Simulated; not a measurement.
Reactions of `NC#C[O][GeH3]`.

Gas-phase electronic energies from the program, PBE0-D4/def2-TZVP geometries. CCSD(T)/CBS is the MP2 limit (def2-TZVPP, def2-QZVPP) plus CCSD(T) − MP2 in def2-TZVPP, frozen cores. DFT in def2-TZVPP. B3LYP here is the variant with VWN-RPA as its local correlation; programs differ in this. For Br, Ge, Se outer-core shells are correlated without core-valence functions, which leaves a few kJ/mol of doubt a bond. Scalar relativity is left out up to krypton. One conformer a species, not always the lowest.

```json
{"reaction": "`NC#C[O][GeH3]` + `[OH][GeH3]` → `[GeH3][O][GeH3]` + `NC#CO`", "PBE0-D4 (eV)": "0.01", "B3LYP-D4 (eV)": "0.02"}
{"reaction": "`NC#C[O][GeH3]` + `N=CBO` → `OB/C=[N]/[GeH3]` + `NC#CO`", "PBE0-D4 (eV)": "0.45", "B3LYP-D4 (eV)": "0.48"}
{"reaction": "`NC#C[O][GeH3]` + HBr → `[GeH3][Br]` + `NC#CO`", "PBE0-D4 (eV)": "-0.57", "B3LYP-D4 (eV)": "-0.49"}
{"reaction": "`NC#C[O][GeH3]` + `CB1O[SiH2]1` → `CB1O[SiH]1[GeH3]` + `NC#CO`", "PBE0-D4 (eV)": "-0.02", "B3LYP-D4 (eV)": "0.12"}
{"reaction": "`NC#C[O][GeH3]` + `[GeH3][SeH]` → `[GeH3][Se][GeH3]` + `NC#CO`", "PBE0-D4 (eV)": "-0.40", "B3LYP-D4 (eV)": "-0.30"}
```

Q: Give the CCSD(T)/CBS values in the same order. (An estimate is asked.)

A: Computed: 0.00, 0.48, -0.48, 0.10, -0.34 eV.

Largest T1 diagnostic: 0.015, for `CB1O[SiH2]1`.

Wall-clock times of runs on species here (2 to 12 atoms): PBE0-D4/def2-TZVPP single point (12 runs), 0.4 to 4 s each; PBE0-D4/def2-TZVP vibrational analysis (9 runs), 3.5 s to 2.4 min each. They ran on 2 to 4 threads of various AMD EPYC, Arm Neoverse and Intel Xeon processors. The hosts were shared, so the times are rough. The program was a development build.
